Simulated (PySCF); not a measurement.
Run record: excited-state job, `C=CCN(C)[SiH3]`.

Method: TDDFT wB97X-D/def2-SVPD, vertical, gas phase, core orbitals frozen in the response (PySCF 2.14.0, density-fitted response routines). Geometry: GFN2-xTB. The input is one job of a driver script: a line of settings, then coordinates in Å.

Input:
```
{"job": {"kind": "uv", "xc": "wB97X-D", "basis": "def2-SVPD", "nstates": 8, "ntriplets": 3}, "charge": 0, "multiplicity": 1}
C      2.723261    -0.587122     0.210140
C      1.682591     0.165500    -0.091982
C      0.493765     0.376669     0.798843
N     -0.745305     0.154600     0.085987
C     -0.932056    -1.228345    -0.274970
Si    -2.067323     1.245427     0.187811
H      2.785795    -1.115664     1.148102
H      3.561827    -0.700409    -0.456172
H      1.627704     0.686430    -1.038808
H      0.503044     1.410845     1.154128
H      0.563047    -0.284047     1.675888
H     -1.045308    -1.866267     0.611091
H     -0.069340    -1.587641    -0.842019
H     -1.823083    -1.330653    -0.888807
H     -2.893019     0.972780    -0.988006
H     -1.471600     2.581072     0.166354
H     -2.901000     1.118856     1.398090
```

**Question.** Estimate the output.

**Answer.** 
```
coarse grid: 13856 points
cycle   1  E = -502.8521670363  dE =  6.142e-01  |g| = 3.202e-01  |ddm| = 6.085e+00
cycle   2  E = -502.8655919209  dE = -1.342e-02  |g| = 2.659e-01  |ddm| = 1.080e+00
cycle   3  E = -502.8805529210  dE = -1.496e-02  |g| = 5.143e-02  |ddm| = 4.163e-01
cycle   4  E = -502.8811320656  dE = -5.791e-04  |g| = 1.956e-02  |ddm| = 1.231e-01
cycle   5  E = -502.8812330723  dE = -1.010e-04  |g| = 3.393e-03  |ddm| = 5.413e-02
cycle   6  E = -502.8812365693  dE = -3.497e-06  |g| = 1.324e-03  |ddm| = 1.330e-02
final grid: 126848 points
cycle   7  E = -502.9518713173  dE = -8.619e-05  |g| = 4.912e-03  |ddm| = 1.429e-01
cycle   8  E = -502.9518722946  dE = -9.773e-07  |g| = 4.783e-03  |ddm| = 2.301e-02
cycle   9  E = -502.9518770890  dE = -4.794e-06  |g| = 4.955e-04  |ddm| = 6.635e-03
cycle  10  E = -502.9518771594  dE = -7.048e-08  |g| = 1.761e-04  |ddm| = 2.412e-03
cycle  11  E = -502.9518771676  dE = -8.173e-09  |g| = 6.061e-05  |ddm| = 5.668e-04
cycle  12  E = -502.9518771687  dE = -1.052e-09  |g| = 1.661e-05  |ddm| = 1.775e-04
cycle  13  E = -502.9518771688  dE = -1.099e-10  |g| = 6.719e-06  |ddm| = 9.243e-05
converged SCF energy = -502.9518771688

Static polarisability (au): isotropic 84.431, principal 72.224 75.611 105.457

Singlet excitations
state   eV       nm        f      main configurations
  1   5.7153    216.9   0.01671   H->L 0.92
  2   6.2890    197.1   0.01038   H->L+1 0.65, H->L+2 0.23
  3   6.8434    181.2   0.00130   H->L+4 0.75
  4   6.9258    179.0   0.03370   H->L+2 0.56, H->L+1 0.26
  5   7.2345    171.4   0.03619   H->L+5 0.37, H->L+3 0.31, H->L+4 0.08
  6   7.4862    165.6   0.11387   H->L+6 0.41, H-1->L 0.20, H->L+7 0.14
  7   7.5802    163.6   0.32032   H-1->L 0.51, H->L+6 0.23, H-1->L+1 0.08
  8   7.7245    160.5   0.06166   H->L+5 0.24, H-1->L+3 0.19, H-1->L+1 0.15

Triplet excitations (Tamm-Dancoff, eV): 4.6369 5.5253 6.2111
```

The SCF starts on a coarse grid where the log names one; the energy can jump when the final grid takes over, and dE then counts from the start density on the new grid. H and L stand for HOMO and LUMO; the number after each pair is its weight.

**Question.** Which computed singlet has the largest oscillator strength, and what do all of them sum to?

**Answer.** State 7 at 7.58 eV (164 nm), f = 0.320; the 8 states sum to 0.594.

**Question.** Give S1 in cm⁻¹ and kJ/mol.

**Answer.** 5.7153 eV × 8065.54 = 46097 cm⁻¹; × 96.485 = 551.4 kJ/mol.

In short: HOMO -8.26 eV, LUMO 1.85 eV; lowest singlet 5.72 eV; lowest triplet 4.64 eV (Tamm–Dancoff); mean polarisability 84.4 au.

The run took 34 s wall on x86-64 server, one thread, no GPU, on a shared host.

One conformer stands for the species.
Labels such as C1 count atoms from 1, the log's own numbers from 0.

The pairwise dispersion term of wB97X-D wasn't added to the energies; at a given geometry it leaves orbitals and properties as they are.
